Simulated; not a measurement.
Removal energies from the einsteinium ion Es3+, [Rn] 5f10, by Delta-SCF beside the eigenvalue of the level emptied. All-electron calculation, scalar-relativistic Kohn-Sham, BLYP, spin-polarised, spherical densities, finite nucleus; Fermi nuclear charge, rms radius of each element as measured or else 0.836 A^(1/3) + 0.57 fm. Program: a radial shooting solver on a logarithmic mesh with Libxc functionals. Open shells are filled with parallel spins first.

| removed from | final configuration | Delta-SCF (eV) | -eigenvalue (eV) |
|---|---|---|---|
| 5f | [Rn] 5f9 | 40.234 | 32.348 |
| 6p | [Hg] 5f10 6p5 | 57.574 | 51.287 |
| 6s | [Xe] 4f14 5d10 5f10 6s1 6p6 | 92.750 | 85.562 |
| 5d | [Xe] 4f14 5d9 5f10 6s2 6p6 | 169.33 | 160.22 |

Cost: 5 timed runs behind this took 0.26 to 0.28 s of wall time each (median 0.27 s), on one thread (processor not recorded).
